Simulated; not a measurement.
Ideal-gas functions of CHAlClN, SMILES `N#[C][AlH][Cl]` at 400 K and 1 bar, from a frequency run at PBE0-D4/def2-TZVP.

Molar mass 89.46 g/mol, point group Cs (symmetry number 1), electronic degeneracy 1, moments of inertia 34.589, 239.374, 273.963 u Å². Harmonic wavenumbers (cm⁻¹, unscaled): 110, 206, 303, 473, 508, 590, 665, 2023, 2317.

Use S(trans) = R[1.5 ln M + 2.5 ln T − 1.1517]; rotational temperatures θ = 24.2544 K / I; S(rot) = R[ln(√π/σ · √(T³/θAθBθC)) + 1.5]; for each mode x = 1.438777 ν̃/T, S = R[x/(eˣ − 1) − ln(1 − e⁻ˣ)] and H = RT x/(eˣ − 1); 1 cm⁻¹ = 0.0119627 kJ/mol; R = 8.31446 J/(mol·K).

Task: By hand: the entropy, in J/(mol·K).

Result: Translation 171.0. Rotation: θ = 0.7012, 0.1013, 0.0885 K, giving 113.0. Vibration, mode by mode: 16.08, 10.99, 8.00, 4.83, 4.37, 3.46, 2.80, 0.05, 0.02, in all 50.6. Electronic 0.0. Sum 334.6 J/(mol·K).

Task: By hand: H − E and G − E in kJ/mol, counted from the electronic energy.

Result: Zero-point energy ½ × 7195 × 0.0119627 = 43.0; thermal vibration 11.0; translation, rotation and pV give 4 RT = 13.3. H − E = 67.3 kJ/mol, and G − E = 67.3 − 400 × 334.6/1000 = -66.5 kJ/mol.

Vibration gives 15 % of the entropy, 16.1 J/(mol·K) of it from the mode under 150 cm⁻¹: soft modes count most, and the harmonic formula is weakest for them.

Wall times of runs on this molecule (5 atoms): PBE0-D4/def2-TZVP relaxation, 14 s; PBE0-D4/def2-TZVP vibrational analysis, 35 s. They ran on 2 threads of AMD EPYC 7R13. The hosts were shared, so the times are rough. The program was a development build.
